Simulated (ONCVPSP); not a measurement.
**An all-electron radial function and its pseudo partner (astatine (At))**

Columns: radius, all-electron u(r) and pseudo u(r) of the 5d shell (level -41.27 eV) of astatine in the configuration [Kr] 4d10 4f14 5s2 5p6 5d10 6s1 6p6; LDA (Perdew-Zunger), scalar-relativistic, ONCV scheme, ONCVPSP 4.0.1.

| r (bohr) | all-electron | pseudo |
| --- | --- | --- |
| 0.093 | 0.3900 | 0.0042 |
| 0.185 | -0.0791 | 0.0314 |
| 0.278 | -0.5361 | 0.0994 |
| 0.370 | -0.4780 | 0.2126 |
| 0.463 | -0.1213 | 0.3680 |
| 0.555 | 0.2888 | 0.5459 |
| 0.648 | 0.6373 | 0.7275 |
| 0.740 | 0.8776 | 0.8852 |
| 0.833 | 1.0182 | 1.0035 |
| 0.925 | 1.0752 | 1.0693 |
| 1.018 | 1.0724 | 1.0831 |
| 1.110 | 1.0298 | 1.0515 |
| 1.203 | 0.9620 | 0.9857 |
| 1.295 | 0.8821 | 0.9005 |
| 1.388 | 0.7962 | 0.8067 |
| 1.480 | 0.7115 | 0.7156 |
| 1.573 | 0.6295 | 0.6303 |
| 1.665 | 0.5540 | 0.5539 |
| 1.758 | 0.4841 | 0.4840 |
| 1.850 | 0.4218 | 0.4217 |
| 1.943 | 0.3656 | 0.3656 |
| 2.035 | 0.3165 | 0.3164 |
| 2.128 | 0.2729 | 0.2728 |
| 2.220 | 0.2352 | 0.2351 |
| 2.313 | 0.2020 | 0.2020 |
| 2.405 | 0.1735 | 0.1735 |

(1) How many radial nodes do the two functions have?

(2) At about which radius was the pseudo-wave matched?

(3) Is the pseudo-wave norm-conserving?

Results:

(1) The all-electron 5d function has n − l − 1 = 2; the pseudo-wave has 0, since the states of the same l below it are removed with the core.

(2) 1.75 bohr, where the columns begin to agree (steps of 0.09 bohr).

(3) Yes: the ONCV scheme keeps the norm inside the radius equal to the all-electron one, which fixes the energy derivative of the logarithmic derivative at the level.

Timing: the ONCVPSP run behind this took 4 s of wall time on one thread (processor not recorded).
